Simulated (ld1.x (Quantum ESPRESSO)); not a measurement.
**PBE ultrasoft dataset for palladium, scalar-relativistic all-electron reference.**

* Element: palladium
* Generator: ld1.x (Quantum ESPRESSO) 7.5
* Type: ultrasoft
* Functional: PBE
* Relativity: scalar-relativistic
* Frozen core: [Ar] 3d10 4s2
* Valence charge: 16
* Reference configuration: 4p6 4d8 5s0 5p0 (charge +2)
* Partial waves: 5s (bound, empty): rcut 1.80, rcutus 2.35 bohr; 5s channel at -0.4 Ry: rcut 1.80, rcutus 2.35 bohr; 4p (bound): rcut 1.65, rcutus 2.20 bohr; 5p (bound, empty): rcut 1.65, rcutus 2.20 bohr; 4d (bound): rcut 1.50, rcutus 1.75 bohr; 4d channel at -0.05 Ry: rcut 1.50, rcutus 1.75 bohr
* Local potential: all-electron potential smoothed inside 1.60 bohr (lloc = -1)
* Core correction: Bessel-smoothed model core inside 1.75 bohr
* Augmentation charge: built from norm-conserving waves at rcut, not smoothed further

Does the generator finish with these settings?

No. ld1.x (Quantum ESPRESSO) 7.5 stopped with "run_pseudo: Errors in PS-KS equation": the pseudo-atom solver did not find the valence states with the expected number of nodes, which is the usual sign of a ghost state. Before that it printed "Warning: n=2, l=1 expected 0 nodes, found 1".

Cost: the run behind this lasted 0.53 s of wall time on one thread (processor not recorded).
